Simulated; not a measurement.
The fermium ion Fm3+, 97 electrons, occupied as [Rn] 5f9 6d2 (not the ground configuration). Method: scalar-relativistic Kohn-Sham, PBE, spin-polarised, spherical densities, finite nucleus; open shells are filled with parallel spins first (spin-orbit coupling, left out, can overturn this in heavy ions); Fermi nuclear charge, rms radius 5.89 fm (estimated from 0.836 A^(1/3) + 0.57 fm); computed with a radial shooting solver on a logarithmic mesh with Libxc functionals.

Unscreened Slater integrals over Kohn-Sham orbitals (hartree). They are taken over the spin-up orbitals.

| integral | value |
|---|---|
| F0(6d,6d) | 0.42309 |
| F2(6d,6d) | 0.22824 |
| F4(6d,6d) | 0.15350 |
| F0(6d,5f) | 0.52061 |
| F2(6d,5f) | 0.16743 |
| F4(6d,5f) | 0.087129 |
| G1(6d,5f) | 0.077486 |
| G3(6d,5f) | 0.063040 |
| G5(6d,5f) | 0.048989 |
| F0(6d,6p) | 0.48511 |
| F2(6d,6p) | 0.23716 |
| G1(6d,6p) | 0.26228 |
| G3(6d,6p) | 0.16553 |
| F0(6d,6s) | 0.50789 |
| G2(6d,6s) | 0.12820 |
| F0(5f,5f) | 0.90436 |
| F2(5f,5f) | 0.45481 |
| F4(5f,5f) | 0.29928 |
| F6(5f,5f) | 0.22064 |
| F0(5f,6p) | 0.69064 |
| F2(5f,6p) | 0.29727 |
| G2(5f,6p) | 0.17678 |
| G4(5f,6p) | 0.13401 |
| F0(5f,6s) | 0.79891 |
| G3(5f,6s) | 0.23732 |
| F0(6p,6p) | 0.60209 |
| F2(6p,6p) | 0.33046 |
| F0(6p,6s) | 0.65745 |
| G1(6p,6s) | 0.40396 |
| F0(6s,6s) | 0.74058 |

Derived for the open shells (J is the average intra-shell exchange parameter used in DFT+U). 5f: F4/F2 = 0.658, F6/F2 = 0.485, J = (286 F2 + 195 F4 + 250 F6)/6435 = 0.03785 hartree. 6d: Racah B = F2/49 - 5 F4/441 = 0.002918 hartree, C = 35 F4/441 = 0.01218 hartree, C/B = 4.18, F4/F2 = 0.673, J = (F2 + F4)/14 = 0.02727 hartree.

The run behind this took 0.33 s (wall time) on one thread (processor not recorded).
